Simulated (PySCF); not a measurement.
Cartesian coordinates in Å; atom numbers follow the order of the lines, from 1:
```xyz
20

C    -2.0390    1.2537    0.4491
P    -1.2839    0.5617   -1.0966
C    -2.0603   -1.1115   -1.0893
C     0.4099    0.2109   -0.4671
C     1.2692    1.3081   -0.2973
C     2.5725    1.1345    0.1584
C     3.0531   -0.1469    0.4314
C     2.2183   -1.2462    0.2479
C     0.9064   -1.0694   -0.1940
H    -1.9460    0.5657    1.3040
H    -1.5430    2.2021    0.7025
H    -3.1033    1.4685    0.2670
H    -1.6138   -1.7382   -1.8756
H    -1.9757   -1.6281   -0.1197
H    -3.1274   -0.9909   -1.3301
H     0.9108    2.3152   -0.5336
H     3.2222    2.0033    0.2904
H     4.0791   -0.2870    0.7798
H     2.5877   -2.2542    0.4533
H     0.2698   -1.9471   -0.3232
```

- GIAO HF/pcSseg-1 shieldings
- structure optimised with PBE0-D3(BJ)/def2-SVP
- code: PySCF 2.14
- single conformer, non-relativistic Hamiltonian, averaged over atoms made equivalent by symmetry, fast rotation or ring inversion, no solvent model

**Question.** List the cross peaks expected in HSQC, COSY and HMBC spectra.

**Answer.** 

HSQC (one-bond C–H):
| δH | δC |
| --- | --- |
| 7.51 (H17/H19) | 135.8 (C6/C8) |
| 7.50 (H16/H20) | 138.3 (C5/C9) |
| 7.44 (H18) | 135.4 (C7) |
| 1.19 (H10/H11/H12/H13/H14/H15) | 15.6 (C1/C3) |

COSY cross peaks (H two or three bonds apart, from the bond graph; peaks can be absent where the dihedral angle is near 90°):
| δH | δH |
| --- | --- |
| 7.51 (H17/H19) | 7.50 (H16/H20) |
| 7.51 (H17/H19) | 7.44 (H18) |

HMBC (two and three bonds, from the bond graph; two-bond peaks within aromatic rings are usually weak or absent):
| δH | δC |
| --- | --- |
| 7.51 (H17/H19) | 150.0 (C4), 138.3 (C5/C9), 135.8 (C6/C8), 135.4 (C7) |
| 7.50 (H16/H20) | 150.0 (C4), 138.3 (C5/C9), 135.8 (C6/C8), 135.4 (C7) |
| 7.44 (H18) | 138.3 (C5/C9), 135.8 (C6/C8) |
| 1.19 (H10/H11/H12/H13/H14/H15) | 150.0 (C4), 15.6 (C1/C3) |

References, each an isolated molecule treated in the same way: ¹H, ¹³C vs TMS.

Short H···H contacts in this conformer between protons four or more bonds apart (candidates for NOE cross peaks, intensity ∝ r⁻⁶): H14···H20 2.28 Å.

Shifts are as computed. Against solution values, carbons near 30 ppm lie about -0 ppm off and those near 130 ppm about +7 ppm (rms about the fit 1.9 ppm; single classes can miss by 10 ppm). Of 1328 compounds with measured shifts, 309 miss one by over three times the rms of a fit or turn the order of signals round; such compounds aren't used in these exercises. Signals without a measured value on file couldn't be tested in this way.

The HF/pcSseg-1 NMR shielding run behind this (20 atoms in its input) took 19 s (wall time) on one thread of Arm Neoverse V1, with a peak memory of 0.96 GiB. The host was shared with other jobs, which can slow a run.
